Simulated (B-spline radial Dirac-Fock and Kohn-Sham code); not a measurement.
Elastic scattering of 500 eV electrons by neutral plutonium

Level of theory: relativistic (Dirac) partial waves in the static field of the Dirac-Fock atom with Furness-McCarthy exchange, without polarisation or absorption potentials; a radial finite-basis atomic code.

```
θ (°)  dσ/dΩ (a₀²/sr)  Sherman function
    0             274             0.000
    1             264             0.000
    2             237             0.000
    3             200             0.000
    5             123             0.000
    7            69.4             0.000
   10            30.8             0.003
   15            11.5             0.014
   20            6.09             0.023
   25            3.61             0.020
   30            1.85            -0.004
   40           0.364            -0.182
   50           0.897             0.029
   60           0.978             0.115
   70           0.259             0.299
   80          0.0419            -0.682
   90           0.479            -0.195
  100           0.603            -0.133
  110           0.210            -0.159
  120         0.00823            -0.388
  130           0.199             0.010
  140           0.242            -0.011
  150          0.0385            -0.160
  160           0.204            -0.036
  170           0.892            -0.006
  180            1.31             0.000
```

Q: What integrated cross sections go with this distribution?

A: The total elastic cross section is 18.6 a₀², the first transport cross section 4.11 a₀² and the second, weighted with (3/2) sin²θ, 5.65 a₀². The mean deflection is ⟨1 − cos θ⟩ = 0.221, and 9.7 % of the collisions scatter beyond 90°.

On this grid of angles the cross section has minima near 40°, 80°, 120°, 150°, from interference among the few low partial waves with large phase shifts.

Values without a named source are computed, but for edge energies of neutral atoms, which are taken from tables.
